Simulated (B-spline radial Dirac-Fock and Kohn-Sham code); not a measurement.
# Radiative decay of the M3 hole in Bk²⁺

System: the Bk²⁺ ion, 1s2 2s2 2p6 3s2 3p6 3d10 4s2 4p6 4d10 4f14 5s2 5p6 5d10 5f9 6s2 6p6, inside a Watson sphere of charge -2 and radius 2.7 Å (a model of the Madelung potential; inside it an electron's potential energy is raised by 10.7 eV).

The run's input, task.json:

```json
{"items": [{
  "Z": 97,
  "q": 2,
  "cfg": [[1, 0, 2], [2, 0, 2], [2, 1, 6], [3, 0, 2], [3, 1, 6], [3, 2, 10], [4, 0, 2], [4, 1, 6], [4, 2, 10], [4, 3, 14], [5, 0, 2], [5, 1, 6], [5, 2, 10], [5, 3, 9], [6, 0, 2], [6, 1, 6]],
  "A": 247,
  "rrms": 5.8153,
  "watson": [-2, 2.7],
  "do": ["binding", "quiet", "decay"],
  "holes": ["K", "L1", "L2", "L3", "M1", "M2", "M3", "M4", "M5", "N1", "N2", "N3", "N4", "N5", "N6", "N7"]
}]}
```

Run with: `python xray_run.py task.json out`

Level of theory: a relativistic independent-particle model: LDA orbitals of the hole state, radiative multipoles to third order, Auger rates from the Coulomb interaction with a continuum orbital, Dirac-Fock energies; an atomic code on a B-spline grid.

```tsv
line	multipole	energy (eV)	rate (s⁻¹)	share (%)
M3-M4	E1	629.8	2.73e+11	0.0933
M3-M5	E1	855.5	6.62e+12	2.26
M3-N1	E1	3230.0	4.59e+13	15.7
M3-N2	E2	3416.8	1.67e+11	0.0570
M3-N3	E2	3730.5	1.42e+11	0.0484
M3-N4	E1	4025.5	2.14e+13	7.30
M3-N5	E1	4082.1	1.58e+14	54.0
M3-N6	E2	4472.3	4.35e+11	0.149
M3-N7	E2	4487.2	2.59e+12	0.884
M3-O1	E1	4580.0	1.21e+13	4.14
M3-O4	E1	4849.7	4.94e+12	1.69
M3-O5	E1	4861.4	3.74e+13	12.8
M3-P1	E1	4927.1	2.43e+12	0.831
M3-O7	E2	4983.6	1.39e+11	0.0474
```

The listed lines hold 100.0 % of the radiative rate. The radiative width is 0.193 eV in the length form and 0.192 eV in the velocity form; the two differ because the transition energies are not eigenvalue differences of the potential that gave the orbitals.

Values without a named source are computed, but for edge energies of neutral atoms, which are taken from tables.
